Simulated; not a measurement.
Consider the substitution at a C–Ge bond: `[CH3][AlH][GeH2][CH3]` + `[CH3][GeH]([OH])[SeH]` → `C[O][GeH]([CH3])[SeH]` + `[CH3][AlH][GeH3]`.

Gas-phase electronic energies from the program, PBE0-D4/def2-TZVP geometries. CCSD(T)/CBS adds triple-zeta CCSD(T) − MP2 to the extrapolated MP2 energy (def2 sets, frozen cores). For Ge, Se outer-core shells are correlated without core-valence functions, which leaves a few kJ/mol of doubt a bond. Scalar relativity is left out up to krypton. One conformer a species, not always the lowest.

`[CH3][AlH][GeH2][CH3]`:

```xyz
13

C     1.311   -1.817    0.805
Al    0.698   -0.093    1.494
Ge   -0.709    1.379    0.072
C    -1.085    0.657   -1.721
H     1.910   -2.382    1.523
H     0.459   -2.439    0.510
H     1.911   -1.676   -0.101
H     1.092    0.381    2.963
H    -0.049    2.769   -0.107
H    -2.068    1.670    0.758
H    -1.608   -0.297   -1.643
H    -0.154    0.497   -2.267
H    -1.707    1.351   -2.288
```

`[CH3][GeH]([OH])[SeH]`:

```xyz
10

C    -1.431   -0.014    0.277
Ge    0.487   -0.239    0.385
O     1.118    1.420    0.539
Se    1.416   -1.280   -1.519
H    -1.922   -0.984    0.205
H    -1.785    0.508    1.168
H    -1.679    0.581   -0.602
H     0.970   -1.112    1.561
H     2.070    1.460    0.419
H     0.755   -0.340   -2.433
```

`C[O][GeH]([CH3])[SeH]`:

Z-matrix (Å, degrees):
```
C
O 1 1.406
H 1 1.098 2 112.2
H 1 1.097 2 111.9 3 122.1
H 1 1.092 2 108.0 3 -118.9
Ge 2 1.779 1 119.6 3 -65.1
Se 6 2.363 2 110.3 1 -56.8
C 6 1.945 2 110.2 1 64.5
H 6 1.533 2 103.4 1 -171.9
H 7 1.468 6 92.6 2 95.1
H 8 1.091 6 110.3 2 -63.9
H 8 1.090 6 109.8 2 176.1
H 8 1.091 6 109.5 2 56.0
```

`[CH3][AlH][GeH3]`:

Z-matrix (Å, degrees):
```
C
Al 1 1.951
H 1 1.092 2 113.2
H 1 1.096 2 110.3 3 -121.1
H 1 1.095 2 110.8 3 121.8
Ge 2 2.482 1 120.6 3 -177.3
H 2 1.592 1 121.2 3 3.0
H 6 1.544 2 111.8 1 -120.3
H 6 1.544 2 112.0 1 121.3
H 6 1.543 2 114.0 1 0.4
```

```csv
species,CCSD(T)/CBS(def2) energy (Eh)
`[CH3][AlH][GeH2][CH3]`,-2399.65266
`[CH3][GeH]([OH])[SeH]`,-4593.71737
`C[O][GeH]([CH3])[SeH]`,-4632.95615
`[CH3][AlH][GeH3]`,-2360.38260
```

Question: Work out ΔE.

Answer: ΔE = (-4632.95615) + (-2360.38260) − (-2399.65266) − (-4593.71737) = 0.03128 Eh = +82.1 kJ/mol.

Largest T1 diagnostic among the species: 0.011.

In def2-TZVPP, CCSD(T) changes the Hartree–Fock value by +8.6 kJ/mol (the triples alone add +0.2 kJ/mol) and MP2 changes it by +16.3 kJ/mol.

Wall-clock times of runs on species here (10 to 13 atoms): PBE0-D4/def2-TZVPP single point (4 runs), 2.8 to 15 s each on 2 to 4 threads, plus one NVIDIA H100 GPU for one of the runs; PBE0-D4/def2-TZVP relaxation (4 runs), 15 to 87 s each on 2 to 4 threads, plus one NVIDIA H100 GPU for one of the runs; PBE0-D4/def2-TZVP vibrational analysis, 2 min on 2 threads; CCSD(T)/def2-TZVPP single point (4 runs), 23 s to 4.4 min each on 2 to 4 threads, plus one NVIDIA H100 GPU for one of the runs. They ran on various AMD EPYC and Arm Neoverse processors (where recorded). Some hosts and some GPUs were shared, and the program was a development build.
